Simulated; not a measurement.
Values are calculated unless marked as measured or tabulated.
All-electron atom: Mg3+ in [He] 2s1 2p5 3s1 (not the ground configuration). Level of theory: scalar-relativistic Kohn-Sham, exchange-only r2SCAN, spin-polarised, spherical densities, finite nucleus; open shells are filled with parallel spins first; meta-GGA in the generalised Kohn-Sham scheme; Fermi nuclear charge, rms radius 3.057 fm (a radial shooting solver on a logarithmic mesh with Libxc functionals).

Radial electron density D(r) = 4 pi r^2 rho(r):

```
   r/bohr * D(r) (the largest magnitude, 13.2, reaches the edge; | marks zero)
 0.005934 | *
 0.006637 | *
 0.007483 |  *
 0.008437 |  *
 0.009437 |   *
  0.01064 |    *
   0.0119 |     *
  0.01342 |      *
  0.01501 |        *
  0.01692 |          *
  0.01908 |            *
  0.02134 |               *
  0.02406 |                  *
  0.02691 |                     *
  0.03035 |                        *
  0.03421 |                            *
  0.03827 |                                *
  0.04315 |                                     *
  0.04826 |                                         *
  0.05441 |                                             *
  0.06135 |                                                 *
  0.06862 |                                                   *
  0.07737 |                                                     *
  0.08654 |                                                      *
  0.09758 |                                                     *
   0.1091 |                                                    *
   0.1231 |                                                 *
   0.1387 |                                             *
   0.1552 |                                        *
    0.175 |                                    *
   0.1957 |                                 *
   0.2207 |                              *
   0.2488 |                             *
   0.2783 |                              *
   0.3138 |                                *
   0.3509 |                                  *
   0.3957 |                                     *
   0.4426 |                                      *
    0.499 |                                      *
   0.5626 |                                    *
   0.6293 |                                *
   0.7096 |                           *
   0.7936 |                     *
   0.8948 |               *
    1.009 |          *
    1.128 |       *
    1.272 |    *
    1.423 |   *
    1.605 |  *
    1.809 |  *
    2.024 |  *
    2.282 | *
    2.552 | *
    2.877 |*
    3.218 |*
    3.629 *
    4.091 *
    4.576 *
     5.16 *
    5.771 *
```

D(r) has 2 maxima, at r = 0.0879, 0.464 bohr, and minima at 0.249 bohr, inside which lie 2.26 electrons.

Cost: the run behind this took 0.12 s of wall time on one thread (processor not recorded).
